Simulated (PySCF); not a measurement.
Level of theory: PBE0-D3(BJ)/def2-TZVP (PySCF 2.14.0).

```python
import json, numpy as np
from pyscf import gto, dft
from fastk import lowrank_exchange
atoms = """
F     -0.013691     1.354592    -0.122940
C     -0.000609     0.092666     0.265846
Cl     1.468977    -0.709012    -0.073201
Cl    -1.454676    -0.738247    -0.069704
"""
def scf(charge, spin, dm0=None):
    mol = gto.M(atom=atoms, basis='def2-tzvp', ecp={}, charge=charge, spin=spin, verbose=4, max_memory=3780)
    mf = dft.KS(mol, xc='pbe0').density_fit(auxbasis="def2-universal-jkfit")
    mf.disp = 'd3bj'
    mf.grids.level = 3
    mf.conv_tol = 1e-8
    mf.max_cycle = 60
    mf.kernel(dm0)
    if not mf.converged:
        mf = mf.newton().run(mf.mo_coeff, mf.mo_occ).undo_soscf()
    return mf
mf = scf(0, 1)
lowrank_exchange(mf)  # same exchange matrices as the stock routine, built faster for response steps
mo, _, stable, _ = mf.stability(return_status=True)
if not stable:
    mf.kernel(mf.make_rdm1(mo, mf.mo_occ))
e, occ = np.ravel(mf.mo_energy), np.ravel(mf.mo_occ)
ev = 27.211386245988
occupied, empty = np.sort(e[occ > 0]) * ev, np.sort(e[occ == 0]) * ev
print("highest occupied levels (eV):", np.round(occupied[-6:], 3))
print("lowest empty levels (eV):", np.round(empty[:6], 3))
res = dict(converged=bool(mf.converged), energy=mf.e_tot, dispersion=float(mf.get_dispersion()) if mf.do_disp() else 0.0, nlc=bool(mf.do_nlc()), nao=mf.mol.nao, cycles=mf.cycles,
           occupied=occupied[-8:].tolist(), empty=empty[:8].tolist(), dipole=mf.dip_moment().tolist(), s2=float(mf.spin_square()[0]),
           mulliken=mf.mulliken_pop(verbose=3)[1].tolist(), meta_lowdin=mf.mulliken_meta(verbose=3)[1].tolist())
res["spin_pop"] = mf.mulliken_spin_pop(verbose=3)[1].tolist()
json.dump(res, open("result.json", "w"))
```

Output (fastk is a local helper that only speeds up exchange builds; the second block of atomic charges is the meta-Löwdin one):

```
nuclear repulsion = 200.862270937204
number of shells = 48
number of NR pGTOs = 218
number of NR cGTOs = 136
basis = def2-tzvp
ecp = {}

******** <class 'pyscf.df.df_jk.DFUKS'> ********
method = DFUKS
initial guess = minao
damping factor = 0
level_shift factor = 0
DIIS = <class 'pyscf.scf.diis.CDIIS'>
diis_start_cycle = 1
diis_space = 8
diis_damp = 0
SCF conv_tol = 1e-08
SCF conv_tol_grad = None
SCF max_cycles = 60
direct_scf = False
number electrons alpha = 25  beta = 24
XC library pyscf.dft.libxc version 7.1.2
    S. Lehtola, C. Steigemann, M. J. T. Oliveira, and M. A. L. Marques,  SoftwareX 7, 1–5 (2018)
XC functionals = pbe0
    C. Adamo and V. Barone,  J. Chem. Phys. 110, 6158 (1999)
    M. Ernzerhof and G. E. Scuseria,  J. Chem. Phys. 110, 5029 (1999)
radial grids:
    Treutler-Ahlrichs [JCP 102, 346 (1995); DOI:10.1063/1.469408] (M4) radial grids

becke partition: Becke, JCP 88, 2547 (1988); DOI:10.1063/1.454033
grids dens level: 3
symmetrized grids: False
small_rho_cutoff = 0
tot grids = 66144
******** <class 'pyscf.df.df.DF'> ********
auxbasis = def2-universal-jkfit
Calc dispersion correction with DFTD3.
Parameters: xc=pbe0, version=d3bj, atm=False
init E= -1058.46733599985
  alpha nocc = 25  HOMO = -0.155133036011414  LUMO = -0.0179240319503009
  beta  nocc = 24  HOMO = -0.353845827840847  LUMO = -0.155133036011414

WARN: HOMO -0.155133036011414 >= LUMO -0.155133036011414

cycle= 1 E= -1057.86341355816  delta_E= 0.604  |g|= 0.404  |ddm|= 1.41
  alpha nocc = 25  HOMO = -0.290834407962791  LUMO = -0.043754428514049
  beta  nocc = 24  HOMO = -0.346972544537658  LUMO = -0.160696175960354
  HOMO = -0.290834407963  LUMO = -0.16069617596  gap/eV = 3.54124
cycle= 2 E= -1057.7546814279  delta_E= 0.109  |g|= 0.688  |ddm|= 0.628
  alpha nocc = 25  HOMO = -0.241927957565942  LUMO = 0.00307908540143131
  beta  nocc = 24  HOMO = -0.3459645447183  LUMO = -0.0923346322120366
  HOMO = -0.241927957566  LUMO = -0.092334632212  gap/eV = 4.07064
cycle= 3 E= -1057.93012274096  delta_E= -0.175  |g|= 0.0317  |ddm|= 0.341
  alpha nocc = 25  HOMO = -0.250022594414482  LUMO = 0.00373578114488993
  beta  nocc = 24  HOMO = -0.349050381737551  LUMO = -0.0900534867950427
  HOMO = -0.250022594414  LUMO = -0.090053486795  gap/eV = 4.35298
cycle= 4 E= -1057.93067767343  delta_E= -0.000555  |g|= 0.0133  |ddm|= 0.0422
  alpha nocc = 25  HOMO = -0.250544441667472  LUMO = 0.00543060988169231
  beta  nocc = 24  HOMO = -0.347779371406573  LUMO = -0.0863005114905206
  HOMO = -0.250544441667  LUMO = -0.0863005114905  gap/eV = 4.46930
cycle= 5 E= -1057.93081047433  delta_E= -0.000133  |g|= 0.00484  |ddm|= 0.0211
  alpha nocc = 25  HOMO = -0.251639109063397  LUMO = 0.00537110805545638
  beta  nocc = 24  HOMO = -0.348184364737421  LUMO = -0.0857435042032293
  HOMO = -0.251639109063  LUMO = -0.0857435042032  gap/eV = 4.51425
cycle= 6 E= -1057.9308318492  delta_E= -2.14e-05  |g|= 0.00141  |ddm|= 0.00909
  alpha nocc = 25  HOMO = -0.251682922582901  LUMO = 0.00559330988469497
  beta  nocc = 24  HOMO = -0.348138874504773  LUMO = -0.0854191199478436
  HOMO = -0.251682922583  LUMO = -0.0854191199478  gap/eV = 4.52427
cycle= 7 E= -1057.93083442724  delta_E= -2.58e-06  |g|= 0.000585  |ddm|= 0.0033
  alpha nocc = 25  HOMO = -0.251773933581561  LUMO = 0.00562035507541481
  beta  nocc = 24  HOMO = -0.348124804515562  LUMO = -0.0854771578677571
  HOMO = -0.251773933582  LUMO = -0.0854771578678  gap/eV = 4.52517
cycle= 8 E= -1057.93083474389  delta_E= -3.17e-07  |g|= 0.000297  |ddm|= 0.00121
  alpha nocc = 25  HOMO = -0.251748032683643  LUMO = 0.00563535604189269
  beta  nocc = 24  HOMO = -0.348157002517088  LUMO = -0.0854598777695301
  HOMO = -0.251748032684  LUMO = -0.0854598777695  gap/eV = 4.52493
cycle= 9 E= -1057.93083478691  delta_E= -4.3e-08  |g|= 0.000149  |ddm|= 0.000345
  alpha nocc = 25  HOMO = -0.251751374980309  LUMO = 0.00563652795658243
  beta  nocc = 24  HOMO = -0.348153854275549  LUMO = -0.085471574220378
  HOMO = -0.25175137498  LUMO = -0.0854715742204  gap/eV = 4.52470
cycle= 10 E= -1057.9308347972  delta_E= -1.03e-08  |g|= 2.59e-05  |ddm|= 0.000123
  alpha nocc = 25  HOMO = -0.251743961252444  LUMO = 0.00564408299335639
  beta  nocc = 24  HOMO = -0.348147176388422  LUMO = -0.0854665392535949
  HOMO = -0.251743961252  LUMO = -0.0854665392536  gap/eV = 4.52464
cycle= 11 E= -1057.93083479762  delta_E= -4.27e-10  |g|= 1.27e-05  |ddm|= 4.1e-05
  alpha nocc = 25  HOMO = -0.251748800625478  LUMO = 0.00563932767218489
  beta  nocc = 24  HOMO = -0.348151195224379  LUMO = -0.0854715974708711
  HOMO = -0.251748800625  LUMO = -0.0854715974709  gap/eV = 4.52463
Extra cycle  E= -1057.9308347976  delta_E= 2.3e-11  |g|= 1.69e-05  |ddm|= 2.01e-05
converged SCF energy = -1057.9308347976  <S^2> = 0.75413147  2S+1 = 2.0041272
uhf_internal: lowest eigs of H = [0.31908279 0.37949838 0.40052183]
<class 'pyscf.df.df_jk.DFUKS'> wavefunction is stable in the internal stability analysis
highest occupied levels (eV): [-10.466 -10.055  -9.786  -9.533  -9.474  -6.85 ]
lowest empty levels (eV): [-2.326 -0.197  0.153  1.602  2.055  2.373]
Calc dispersion correction with DFTD3.
Parameters: xc=pbe0, version=d3bj, atm=False
Dipole moment(X, Y, Z, Debye):  0.00404, -0.41153, -0.05261
 ** Mulliken atomic charges   ( Nelec_alpha | Nelec_beta ) **
charge of  0F =     -0.11666  (     4.58507      4.53159 )
charge of  1C =      0.14919  (     3.31313      2.53768 )
charge of  2Cl =     -0.01627  (     8.55090      8.46537 )
charge of  3Cl =     -0.01626  (     8.55089      8.46537 )
 ** Mulliken pop alpha/beta on meta-lowdin orthogonal AOs **
 ** Mulliken atomic charges   ( Nelec_alpha | Nelec_beta ) **
charge of  0F =     -0.21584  (     4.64143      4.57442 )
charge of  1C =      0.16881  (     3.30031      2.53087 )
charge of  2Cl =      0.02351  (     8.52913      8.44736 )
charge of  3Cl =      0.02351  (     8.52913      8.44736 )
 ** Mulliken Spin Density (per atom)  **
spin density of  0 F =      0.05349
spin density of  1 C =      0.77545
spin density of  2 Cl =      0.08553
spin density of  3 Cl =      0.08553
```

Cost: around 100 core-seconds (rough).
